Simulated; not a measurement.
Relaxation path of Cl3Cu3 (start arrangement: chair, atoms in the order Cu-Cl-Cu-Cl-Cu-Cl). Level of theory: PBE0-D3(BJ)/def2-TZVP, restricted.

```xyz
6

Cu     2.2376     0.0000     0.4047
Cl     1.1188     1.9378    -0.4047
Cu    -1.1188     1.9378     0.4047
Cl    -2.2376     0.0000    -0.4047
Cu    -1.1188    -1.9378     0.4047
Cl     1.1188    -1.9378    -0.4047
```
Charge 0, spin multiplicity 1.

Energy above the end point at the optimiser's evaluations (trial steps that it rejected included):

```
evaluation | kcal/mol
        1 | ############################## 59.04
        2 | #################### 38.68
        3 | ########### 21.81
        4 | #### 8.09
        5 |  0.68
        6 |  0.14
        7 |  0.00
        8 |  0.00
        9 |  0.00
```

Distances along the way (Å):

```json
[
 {"evaluation": "1", "Cu1–Cu3": "3.88", "Cu1–Cu5": "3.88", "Cu3–Cu5": "3.88"},
 {"evaluation": "2", "Cu1–Cu3": "3.56", "Cu1–Cu5": "3.56", "Cu3–Cu5": "3.56"},
 {"evaluation": "4", "Cu1–Cu3": "2.96", "Cu1–Cu5": "2.96", "Cu3–Cu5": "2.96"},
 {"evaluation": "5", "Cu1–Cu3": "2.66", "Cu1–Cu5": "2.66", "Cu3–Cu5": "2.66"},
 {"evaluation": "7", "Cu1–Cu3": "2.62", "Cu1–Cu5": "2.62", "Cu3–Cu5": "2.62"},
 {"evaluation": "9", "Cu1–Cu3": "2.62", "Cu1–Cu5": "2.62", "Cu3–Cu5": "2.62"}
]
```

Outcome: the atoms rearrange to a network that is planar, 9 bonds (3 Cl with 2 neighbours, 3 Cu with 4 neighbours); minimum (D3h).
